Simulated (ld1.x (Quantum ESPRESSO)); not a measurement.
americium, TM: configuration errors across variants

* Element: Am (Z = 95)
* Generator: ld1.x (Quantum ESPRESSO) 7.5
* Type: norm-conserving Troullier–Martins (Kleinman–Bylander form)
* Functional: LDA (PZ)
* Relativity: fully relativistic
* Frozen core: [Xe] 4f14 5d10
* Valence charge: 17
* Reference configuration: 5f7 6s2 6p6 6d0 7s1.75 7p0.25
* Partial waves: 6s (bound): rc 2.15 bohr; 6p (bound): rc 2.60 bohr; 6d (bound, empty): rc 4.00 bohr; 5f (bound): rc 1.65 bohr
* Local potential: all-electron potential smoothed inside 2.70 bohr (lloc = -2)
* Core correction: none

Open shells are filled in proportion to 2j + 1 (rel_dist='average').

Occupied shells without a wave of their own: 7p, 7s. They enter only through the test configuration that unscreens the potential.

All-electron excitation energies from the reference (eV): (1) 5f7 6s2 6p6 6d0 7s2 7p0 -0.759; (2) 5f7 6s2 6p6 6d0.5 7s1.5 7p0 0.596; (3) 5f8 6s2 6p6 6d0 7s0 7p0 7.688; (4) 5f7 6s2 6p6 6d0 7s0 7p1 9.957.

3 further variants failed, have other tests or too few solved ones, and are left out.

The file “all radii scaled by about 0.90 (s 1.94, p 2.34, d 3.60, f 1.48 bohr); local potential all-electron potential smoothed inside 2.42 bohr (lloc = -2)” misses its own reference levels by 0.5 eV. The file “all radii scaled by about 1.31 (s 2.82, p 3.40, d 5.24, f 2.16 bohr); local potential all-electron potential smoothed inside 3.54 bohr (lloc = -2)” misses its own reference levels by 0.8 eV. The file “all radii scaled by about 1.37 (s 2.94, p 3.56, d 5.48, f 2.26 bohr); local potential all-electron potential smoothed inside 3.70 bohr (lloc = -2)” misses its own reference levels by 0.9 eV.

Errors AE − PS in meV (a dash: test not solved or not reliable):

```csv
change,(1),(2),(3),(4),bound ghosts
base,+15,-7.9,-53,-156,not determined
"all radii scaled by about 0.90 (s 1.94, p 2.34, d 3.60, f 1.48 bohr); local potential all-electron potential smoothed inside 2.42 bohr (lloc = -2)",+119,-120,-774,-1228,not determined
"all radii scaled by about 1.09 (s 2.34, p 2.82, d 4.36, f 1.80 bohr); local potential all-electron potential smoothed inside 2.94 bohr (lloc = -2)",-38,+55,+355,+391,not determined
"all radii scaled by about 1.31 (s 2.82, p 3.40, d 5.24, f 2.16 bohr); local potential all-electron potential smoothed inside 3.54 bohr (lloc = -2)",-171,+235,+1479,+1786,not determined
"all radii scaled by about 1.37 (s 2.94, p 3.56, d 5.48, f 2.26 bohr); local potential all-electron potential smoothed inside 3.70 bohr (lloc = -2)",-187,+260,+1632,+1959,not determined
```

(1) Give the same row for: all radii scaled by about 1.23 (s 2.64, p 3.20, d 4.92, f 2.02 bohr); local potential all-electron potential smoothed inside 3.32 bohr (lloc = -2).

## Answers

(1) -122, +165, +1044, +1261; bound ghosts: not determined.

Cost: 6 timed runs behind this took 4.3 to 4.7 s of wall time each (median 4.5 s), on one thread (processor not recorded).
